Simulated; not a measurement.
Reactions of `C[SiH2]C(F)S`.

Gas-phase electronic energies from the program, PBE0-D4/def2-TZVP geometries. CCSD(T)/CBS adds triple-zeta CCSD(T) − MP2 to the extrapolated MP2 energy (def2 sets, frozen cores). This one scheme is used for every species. Functionals use def2-TZVPP. B3LYP here is the variant with VWN-RPA as its local correlation; programs differ in this. For Br outer-core shells are correlated without core-valence functions, which leaves a few kJ/mol of doubt a bond. Scalar relativity is left out up to krypton. Each species was taken in one conformer, which may not be the lowest.

```tsv
reaction	B3LYP-D4 (kJ/mol)	HF/CBS(def2) (kJ/mol)	ωB97X-V (kJ/mol)	PBE0-D4 (kJ/mol)
`C[SiH2]C(F)S` + NH₃ → `NC(F)S` + `C[SiH3]`	31	13	27	29
`C[SiH2]C(F)S` + `NB(F)S` → `C[SiH2]B(F)S` + `NC(F)S`	160	166	157	153
`C[SiH2]C(F)S` + `N[SiH](O)O` → `C[SiH2]N[SiH](O)O` + `FCS`	-70	-91	-70	-67
`C[SiH2]C(F)S` + `[NH2][AlH2]` → `C[SiH2][NH][AlH2]` + `FCS`	-67	-89	-67	-65
`C[SiH2]C(F)S` + `FC(F)F` → `C[SiH2]C(F)(F)F` + `FCS`	12	10	10	15
`C[SiH2]C(F)S` + `CN[SiH3]` → `C[SiH2]N(C)[SiH3]` + `FCS`	-69	-81	-68	-66
`C[SiH2]C(F)S` + `[CH3][AlH][O][SiH3]` → `[CH3][AlH][O][SiH2]C` + `FC([SiH3])S`	-3	-3	-2	-3
`C[SiH2]C(F)S` + `BN[SiH](C)C` → `BN([SiH2]C)[SiH](C)C` + `FCS`	-60	-70	-59	-57
`C[SiH2]C(F)S` + `CC(N)CN` → `CCC(N)CN` + `FC([SiH3])S`	50	44	48	50
`C[SiH2]C(F)S` + `FC([SiH3])Br` → `C[SiH2]C(F)Br` + `FC([SiH3])S`	-4	-4	-4	-4
```

(1) Give the CCSD(T)/CBS values in the same order. (Best estimate.)

Largest T1 diagnostic: 0.013, for `C[SiH2]B(F)S`.

Results:

(1) The program gave: 36, 161, -71, -69, 15, -71, -3, -62, 48, -4 kJ/mol.

Wall-clock times of runs on species here (4 to 21 atoms): PBE0-D4/def2-TZVPP single point (24 runs), 0.46 to 13 s each on 2 to 4 threads, plus one NVIDIA H100 GPU for 4 of the runs; PBE0-D4/def2-TZVP vibrational analysis (16 runs), 7.5 s to 3.7 min each on 2 to 4 threads, plus one NVIDIA H100 GPU for one of the runs. They ran on various AMD EPYC, Arm Neoverse and Intel Xeon processors (where recorded). Some hosts and some GPUs were shared, and the program was a development build.
